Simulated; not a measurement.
Cf82+, configuration [Ne] 3s2 3p4.

Method: scalar-relativistic Kohn-Sham, PBE, spin-polarised, spherical densities, point nucleus; open shells are filled with parallel spins first (spin-orbit coupling, left out, can overturn this in heavy ions); computed with a radial shooting solver on a logarithmic mesh with Libxc functionals.

Energy parts (Ry):
part                        energy
total                  -47752.1481
kinetic                 61305.1523
electron-nucleus      -112272.3311
Hartree                  3702.6822
exchange-correlation     -487.6515

Orbitals (lengths in bohr, moments of r in powers of bohr):
| orbital | occ. | eigenvalue (Ry) | <r^2> | <r^4> |
|---|---|---|---|---|
| 1s up | 1 | -10562.02 | 0.0002168 | 1.375e-07 |
| 1s down | 1 | -10561.23 | 0.0002167 | 1.375e-07 |
| 2s up | 1 | -2472.059 | 0.003159 | 0.00001752 |
| 2s down | 1 | -2471.511 | 0.003158 | 0.00001750 |
| 2p up | 3 | -2108.503 | 0.002915 | 0.00001686 |
| 2p down | 3 | -2107.728 | 0.002915 | 0.00001684 |
| 3s up | 1 | -982.7339 | 0.01832 | 0.0004962 |
| 3s down | 1 | -980.4784 | 0.01834 | 0.0004973 |
| 3p up | 3 | -878.8898 | 0.01945 | 0.0005757 |
| 3p down | 1 | -876.6631 | 0.01947 | 0.0005775 |

The highest occupied level is 3p down at -11927.6 eV. Summed over all electrons, <r^2> = 0.1387 bohr^2, which gives a Langevin (diamagnetic) susceptibility term of -0.11 x 10^-6 cm^3/mol. The density falls to 0.001 e/bohr^3 at r = 0.42 bohr. Spin moment in Bohr magnetons: 2.

Cost: the calculation behind this took 0.13 s of wall time on one thread (processor not recorded).
